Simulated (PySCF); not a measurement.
Isomers of C6H6FNO2, one GFN2-xTB conformer each. Single-point energies are computed at PBE0/pcSseg-1 (PySCF, gas phase, no added dispersion term), electronic only.

```csv
SMILES,GFN2-xTB relative energy (kJ/mol)
CO/C=C(/C#N)O/C=C/F,181.1
O=CN[C@@H]1C=COC=C1F,0.0
C/C=C(\F)C(=O)OCC#N,81.3
N#C[C@@H]1OC[C@@]12CO[C@H]2F,152.1
```

Conformers: `[CH3:1][O:2]/[CH:3]=[C:4](/[C:5]#[N:6])[O:7]/[CH:8]=[CH:9]/[F:10]` with C1–O2–C3–C4 2°, C3–C4–O7–C8 -165°, C4–O7–C8–C9 -177°; `[O:1]=[CH:2][NH:3][C@@H:4]1[CH:5]=[CH:6][O:7][CH:8]=[C:9]1[F:10]` with O1–C2–N3–C4 2°, C2–N3–C4–C5 -114°; `[CH3:1]/[CH:2]=[C:3](\[F:4])[C:5](=[O:6])[O:7][CH2:8][C:9]#[N:10]` with C2–C3–C5–O6 2°, C3–C5–O7–C8 179°, C5–O7–C8–C9 -86°.

Q: What does PBE0/pcSseg-1 give for the same structures?

A: 
| SMILES | PBE0/pcSseg-1 E (Eh) | PBE0/pcSseg-1 (kJ/mol) | GFN2-xTB (kJ/mol) | point group |
| --- | --- | --- | --- | --- |
| C/C=C(\F)C(=O)OCC#N | -536.60901 | 0.0 | 81.3 | C1 |
| O=CN[C@@H]1C=COC=C1F | -536.60886 | 0.4 | 0.0 | C1 |
| N#C[C@@H]1OC[C@@]12CO[C@H]2F | -536.54730 | 162.0 | 152.1 | C1 |
| CO/C=C(/C#N)O/C=C/F | -536.53085 | 205.2 | 181.1 | C1 |

GFN2-xTB puts O=CN[C@@H]1C=COC=C1F lowest instead; measured from each level's own lowest isomer, the values differ by up to 81.3 kJ/mol (C/C=C(\F)C(=O)OCC#N: 81.3 against 0.0). As drawn, the lowest has a C=O bond and a C(=O)–O unit, which the highest lacks. Neighbours about 10 kJ/mol apart or less (C/C=C(\F)C(=O)OCC#N and O=CN[C@@H]1C=COC=C1F) can change places with a better method, another conformer or zero-point energy.

Q: Which frontier levels, dipoles and rotational constants go with these structures?

A: 
```json
{"SMILES": "C/C=C(\\F)C(=O)OCC#N", "HOMO (eV, PBE0/pcSseg-1)": "-7.96", "LUMO (eV)": "-1.70", "dipole (D)": "3.88", "A, B, C (MHz)": "3239, 647.7, 611.7"}
{"SMILES": "O=CN[C@@H]1C=COC=C1F", "HOMO (eV, PBE0/pcSseg-1)": "-6.82", "LUMO (eV)": "-0.36", "dipole (D)": "3.89", "A, B, C (MHz)": "2406, 985.0, 758.9"}
{"SMILES": "N#C[C@@H]1OC[C@@]12CO[C@H]2F", "HOMO (eV, PBE0/pcSseg-1)": "-8.52", "LUMO (eV)": "-0.36", "dipole (D)": "4.94", "A, B, C (MHz)": "1969, 1377, 936.1"}
{"SMILES": "CO/C=C(/C#N)O/C=C/F", "HOMO (eV, PBE0/pcSseg-1)": "-6.53", "LUMO (eV)": "-1.00", "dipole (D)": "4.53", "A, B, C (MHz)": "1737, 802.3, 552.5"}
```

Q: As an exercise, what shares would exp(−E/RT) give at 2000 K from these electronic energies alone (no entropy, no degeneracies)?

A: RT = 16.629 kJ/mol: C/C=C(\F)C(=O)OCC#N 50.6 %, O=CN[C@@H]1C=COC=C1F 49.4 %, N#C[C@@H]1OC[C@@]12CO[C@H]2F under 0.1 %, CO/C=C(/C#N)O/C=C/F under 0.1 %.

Time and hardware: 4 timed runs behind this (PBE0/pcSseg-1 NMR shielding; inputs of 16 atoms) needed 27 to 75 s of wall time each, on one thread of various Arm Neoverse and Intel Xeon processors. The hosts were shared with other jobs, which can slow a run.
